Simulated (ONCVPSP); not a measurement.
**At (Z = 85): ONCV pseudisation with LDA (Perdew-Zunger), scalar-relativistic reference atom.**

Input for ONCVPSP 4.0.1:

```
# ATOM AND REFERENCE CONFIGURATION
# atsym  z   nc   nv     iexc    psfile
  At 85.00   13    2        3      upf
#
#   n    l    f
    1    0    2.00
    2    0    2.00
    2    1    6.00
    3    0    2.00
    3    1    6.00
    3    2   10.00
    4    0    2.00
    4    1    6.00
    4    2   10.00
    4    3   14.00
    5    0    2.00
    5    1    6.00
    5    2   10.00
    6    0    1.75
    6    1    5.25
#
# PSEUDOPOTENTIAL AND OPTIMIZATION
# lmax
    2
#
#   l,   rc,      ep,       ncon, nbas, qcut
    0    1.80    0.00    5    9    3.00
    1    1.95    0.00    4    8    4.50
    2    1.70    0.32    4    8    6.70
#
# LOCAL POTENTIAL
# lloc, lpopt,  rc(5),   dvloc0
    2    5    1.70    0.00
#
# VANDERBILT-KLEINMAN-BYLANDER PROJECTORs
# l, nproj, debl
    0    2    0.90
    1    2    3.90
    2    0    3.60
#
# MODEL CORE CHARGE
# icmod, fcfact, rcfact
    0    0.00    0.00
#
# LOG DERIVATIVE ANALYSIS
# epsh1, epsh2, depsh
   -2.00    5.00    0.02
#
# OUTPUT GRID
# rlmax, drl
    6.00    0.01
#
# TEST CONFIGURATIONS
# ncnf
    4
# nvcnf
#   n    l    f
    2
    6    0    2.00
    6    1    5.00
#
    2
    6    0    2.00
    6    1    4.00
#
    2
    6    0    2.00
    6    1    3.00
#
    2
    6    0    2.00
    6    1    1.00
#
```

Command:

```bash
oncvpsp.x < At.dat > At.out
```

The program printed (shortened: citation, most of the input echo, consistency checks and plot data are left out):

```
[... start of the log left out ...]
    Energy error per electron        Cutoff
         Ha          eV             Ha
         0.01000     0.27211        4.78
         0.00100     0.02721        7.51
         0.00010     0.00272        9.79
         0.00001     0.00027       49.35

Calculating optimized projector #   2

 for l=   1

    Fraction of norm inside rc  0.119490
    Optimizing pswf for qcut=   4.51 a_B^-1,  ecut=  10.16 Ha
    Residual kinetic energy error=  1.00D-02 Ha

    Energy error per electron        Cutoff
         Ha          eV             Ha
         0.01000     0.27211       10.16
         0.00100     0.02721       62.38
         0.00010     0.00272       74.15
         0.00001     0.00027       97.39

   Wellstate for l =  2  n =  6
     eigenvalue =   0.3200
     asymptotic potential =   0.8200
     half-point radius =  4.4028

Calculating optimized projector #   1

 for l=   2

    Fraction of norm inside rc  0.056989
    Optimizing pswf for qcut=   6.70 a_B^-1,  ecut=  22.45 Ha
    Residual kinetic energy error=  1.21D-01 Ha
 ERROR pspot:  first pseudo wave function has node,          program will stop
 ERROR pspot: try changing psp parameters for this l
```

The run stopped because the optimised pseudo-wave of the first projector has a node, so the radial equation cannot be inverted for a potential.

The run took about 1.2 s on one core of a shared server CPU.
